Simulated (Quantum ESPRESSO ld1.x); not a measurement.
Values are calculated unless marked as measured or tabulated.
Species: U8+. Configuration: [Hg] 6p4. Code: ld1.x of Quantum ESPRESSO 7.5. Model: scalar-relativistic Kohn-Sham, LDA (Slater exchange, Perdew-Zunger correlation), spin-polarised, spherical densities, point nucleus; open shells are filled with parallel spins first.

Normalised radial functions P(r) = r R(r), r in bohr:

```
   r/bohr * 5f up (the largest magnitude, 0.931, reaches the edge; | marks zero)
0.0008607                             *
 0.001358                             *
 0.002125                             *
 0.003353                             *
 0.005291                             *
 0.008348                             *
  0.01307                             *
  0.02061                             *
  0.03252                             *
  0.05131                             |*
  0.08032                             |  *
   0.1267                             |       *
   0.1999                             |             *
   0.3154                             |           *
   0.4937                       *     |
    0.779   *                         |
    1.229  *                          |
    1.939                 *           |
    3.035                           * |
    4.788                             *
    7.555                             *
```

5f up (empty): eigenvalue -102.82 eV, 1 radial node at r = 0.435 bohr, <r> = 1.16 bohr, 90 % of the charge inside 1.75 bohr.

Timing: the run behind this took 1 s (wall time) on one thread (processor not recorded).
